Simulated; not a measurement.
Charge is removed step by step from the 6p down level of the neptunium ion Np+, starting from [Hg] 5f4 6p(up 3, down 3) 6d1 7s1. Method: scalar-relativistic Kohn-Sham, r2SCAN, spin-polarised, spherical densities, finite nucleus; open shells are filled with parallel spins first (spin-orbit coupling, left out, can overturn this in heavy ions); meta-GGA in the generalised Kohn-Sham scheme; Fermi nuclear charge, rms radius 5.7436 fm; computed with a radial shooting solver on a logarithmic mesh with Libxc functionals.

removed (e),E - E(0) (eV),eigenvalue (eV),E minus straight line (eV)
0,0.000,-29.339,0.000
0.1,2.976,-30.252,-0.424
0.2,6.044,-31.175,-0.755
0.3,9.204,-32.108,-0.994
0.4,12.458,-33.050,-1.140
0.5,15.807,-34.000,-1.190
0.6,19.251,-34.957,-1.146
0.7,22.792,-35.922,-1.005
0.8,26.428,-36.893,-0.768
0.9,30.163,-37.870,-0.433
1,33.995,-38.852,0.000

Removing the whole electron costs 33.995 eV by Delta-SCF, against 29.339 eV from minus the eigenvalue at the starting occupation. Slater's transition state (half an electron removed) gives 34.000 eV. Integrating minus the eigenvalue over the occupation (Janak's theorem) gives 34.031 eV. In this scalar-relativistic scheme the density is built from large components alone, so the theorem holds only approximately. The mean slope of the eigenvalue, de/dn, is 9.51 eV per electron.

Time and hardware: 11 timed runs behind this took 0.41 to 0.44 s of wall time each (median 0.43 s), on one thread (processor not recorded).
